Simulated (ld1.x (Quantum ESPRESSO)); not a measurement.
Plane-wave convergence, PAW potential for Ru (Z = 44)

```json
{
 "Element": "Ru",
 "Generator": "ld1.x (Quantum ESPRESSO) 7.5",
 "Type": "PAW",
 "Functional": "PBEsol",
 "Relativity": "scalar-relativistic",
 "Frozen core": "[Kr]",
 "Valence charge": "8",
 "Reference configuration": "4d7 5s1 5p0",
 "Partial waves": "5s (bound): rcut 2.85, rcutus 3.20 bohr; 5s channel at 0.9 Ry: rcut 2.85, rcutus 3.20 bohr; 5p (bound, empty): rcut 2.80, rcutus 3.30 bohr; 5p channel at 1.75 Ry: rcut 2.80, rcutus 3.30 bohr; 4d (bound): rcut 1.55, rcutus 1.95 bohr; 4d channel at 2.2 Ry: rcut 1.55, rcutus 1.95 bohr",
 "Local potential": "all-electron potential smoothed inside 3.30 bohr (lloc = -1)",
 "Core correction": "Bessel-smoothed model core inside 1.05 bohr",
 "Augmentation charge": "GAUSS, radius 1.35 bohr"
}
```

The pseudo-atom Hamiltonian at the reference potential is diagonalised in spherical Bessel functions j_l(qr) that vanish at 20 bohr, with q² up to the cutoff. All-electron valence levels (Ry): 5s -0.3137, 5p -0.0636, 4d -0.3834.

How do the lowest levels (Ry) of each channel move with the cutoff, and are there ghosts?

| cutoff (Ry) | s #1 | p #1 | d #1 | f #1 | Σ f·Δε (mRy) |
| --- | --- | --- | --- | --- | --- |
| 8 | -0.3138 | -0.0636 | -0.0977 | 0.1091 | 2000.6 |
| 12 | -0.3138 | -0.0636 | -0.2752 | 0.1091 | 757.6 |
| 15 | -0.3138 | -0.0636 | -0.3254 | 0.1091 | 406.1 |
| 21 | -0.3138 | -0.0636 | -0.3759 | 0.1091 | 52.9 |
| 30 | -0.3138 | -0.0636 | -0.3829 | 0.1091 | 3.7 |
| 40 | -0.3138 | -0.0636 | -0.3832 | 0.1091 | 1.8 |
| 45 | -0.3138 | -0.0636 | -0.3833 | 0.1091 | 0.8 |
| 55 | -0.3138 | -0.0636 | -0.3834 | 0.1091 | 0.3 |
| 400 | -0.3138 | -0.0636 | -0.3835 | 0.1091 | 0.0 |

Result: no extra level below or beside the all-electron valence levels (s, p, d, f tested); 10 mRy is reached at 30 Ry and 1 mRy at 45 Ry.

Its largest configuration-test error is -394 meV.

Cost: the run behind this took 5.3 s on one thread (processor not recorded).
